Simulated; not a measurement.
Reaction (redistribution): `N[SiH2]CBS` + `FC[SiH3]` → `[SiH3]CBS` + `N[SiH2]CF`

Program: an electronic-structure code. Geometries: PBE0-D4/def2-TZVP. ΔE: electronic, gas phase. CBS: MP2 limit from def2 TZ/QZ plus the TZ coupled-cluster correction, frozen cores. One conformer a species, not always the lowest.

```
     species  CCSD(T)/CBS(def2) energy (Eh)
`N[SiH2]CBS`                     -809.29030
  `FC[SiH3]`                     -429.90570
 `[SiH3]CBS`                     -753.94430
 `N[SiH2]CF`                     -485.25003
```

Task: Work out ΔE.

Result: ΔE = (-753.94430) + (-485.25003) − (-809.29030) − (-429.90570) = 0.00167 Eh = +4.4 kJ/mol.

Largest T1 diagnostic among the species: 0.013.

In def2-TZVPP, CCSD(T) changes the Hartree–Fock value by +5.0 kJ/mol (the triples alone add +1.0 kJ/mol) and MP2 changes it by +5.6 kJ/mol. The D4 term adds +3.4 kJ/mol with B3LYP and +2.0 kJ/mol with PBE0; it sums over pairs of atoms, weighted by their polarisabilities, and B3LYP, whose exchange is more repulsive, gets the larger term.

B3LYP here is the variant with VWN-RPA as its local correlation; programs differ in this.

Wall times of runs on species here (8 to 13 atoms): PBE0-D4/def2-TZVPP single point (4 runs), 1.7 to 4.9 s each on 2 to 4 threads; PBE0-D4/def2-TZVP vibrational analysis (3 runs), 55 s to 3.5 min each on 2 threads. They ran on various AMD EPYC and Arm Neoverse processors. The hosts were shared with other jobs. The program was a development build.
